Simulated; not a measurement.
Reaction (redistribution): `C[O][Sn]([NH2])([F])[F]` + `F[SiH2][SnH3]` → `[NH2][Sn]([F])([F])[F]` + `CO[SiH2][SnH3]`

Gas-phase electronic energies from the program, PBE0-D4/def2-TZVP geometries. CCSD(T)/CBS is the MP2 limit (def2-TZVPP, def2-QZVPP) plus CCSD(T) − MP2 in def2-TZVPP, frozen cores. def2 core potentials past Kr. For Sn outer-core shells are correlated without core-valence functions, which leaves a few kJ/mol of doubt a bond. Each species was taken in one conformer, which may not be the lowest.

```json
{"species": "`C[O][Sn]([NH2])([F])[F]`", "CCSD(T)/CBS(def2) energy (Eh)": "-584.63463"}
{"species": "`F[SiH2][SnH3]`", "CCSD(T)/CBS(def2) energy (Eh)": "-605.93962"}
{"species": "`[NH2][Sn]([F])([F])[F]`", "CCSD(T)/CBS(def2) energy (Eh)": "-569.42010"}
{"species": "`CO[SiH2][SnH3]`", "CCSD(T)/CBS(def2) energy (Eh)": "-621.14826"}
```

Question: Work out ΔE.

Answer: ΔE = (-569.42010) + (-621.14826) − (-584.63463) − (-605.93962) = 0.00589 Eh = +15.5 kJ/mol.

Largest T1 diagnostic among the species: 0.014.

Wall times of runs on species here: CCSD(T)/def2-TZVPP single point (4 runs), 13 s to 3.4 min each. They ran on 2 to 4 threads of Arm Neoverse V1 or Arm Neoverse V2 (where recorded), plus one NVIDIA H100 GPU for one of the runs. Some shared hosts and GPUs; development build.
